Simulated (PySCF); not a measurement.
Species: C₃H₅NO₃S.
Geometry (GFN2-xTB, Å), atoms numbered from 1 in this order:
```xyz
13
C3H5NO3S angstrom
C      2.7626    0.1126   -0.1195
C      1.4369    0.1507   -0.0290
N      0.7330   -1.0360    0.0158
C     -0.5085   -1.0586    0.0958
S     -1.5429    0.4417    0.1713
O     -1.4762    1.1880   -1.0539
O     -1.3271    1.1240    1.4076
O     -3.0049   -0.2605    0.1994
H      3.3515    1.0113   -0.1554
H      3.2810   -0.8305   -0.1587
H      0.8713    1.0769    0.0144
H     -1.0651   -1.9785    0.1396
H     -3.5160    0.0595   -0.5452
```

The closed-shell SCF was solved with PySCF and density fitting under several settings on one GFN2-xTB geometry (grid level 2 and gas phase unless stated).

| settings | basis functions | SCF cycles | E (Eh) | HOMO (eV) | LUMO (eV) | dipole (D) |
| --- | --- | --- | --- | --- | --- | --- |
| B97-2/pcSseg-1 | 168 | 15 | -795.6435 | -7.80 | -2.32 | 2.02 |
| HSE06/6-31++G** | 178 | 17 | -795.3003 | -7.66 | -2.70 | 2.10 |

Problem. Estimate the rows for these settings: (1) PBE0/def2-SVPD, fitting basis def2-universal-jkfit; (2) CAM-B3LYP/def2-SVP, energy threshold 1e-11 Eh.

Solution. 
```
                                          settings  basis functions  SCF cycles     E (Eh)  HOMO (eV)  LUMO (eV)  dipole (D)
PBE0/def2-SVPD, fitting basis def2-universal-jkfit              216          12  -794.8574      -8.10      -2.38        2.08
     CAM-B3LYP/def2-SVP, energy threshold 1e-11 Eh              141          14  -795.2240      -9.19      -0.97        2.07
```

Problem. Over all rows, what range does the HOMO–LUMO gap span?

Solution. From 4.96 eV (HSE06/6-31++G**) to 8.22 eV (CAM-B3LYP/def2-SVP, energy threshold 1e-11 Eh). The functional of the narrowest has 25 % exact exchange at short range alone, that of the widest range-separated exact exchange.

Problem. And the dipole moment?

Solution. From 2.02 D (B97-2/pcSseg-1) to 2.10 D (HSE06/6-31++G**); the largest is 1.04 times the smallest, and the median is 2.08 D.

Cycle counts include a coarse-grid stage where the run had one. All basis functions are spherical, in the Pople sets too.

One conformer stands for the species.

Wall times with 13 atoms in the input: B97-2/pcSseg-1 indirect spin-spin coupling, 32 s; CAM-B3LYP/def2-SVP indirect spin-spin coupling, 38 s; PBE0/def2-SVPD NMR shielding, 50 s; HSE06/6-31++G** indirect spin-spin coupling, 70 s. They ran on one thread of Intel Xeon Platinum 8488C. Each time covers all that its run computed. The hosts were shared with other jobs.
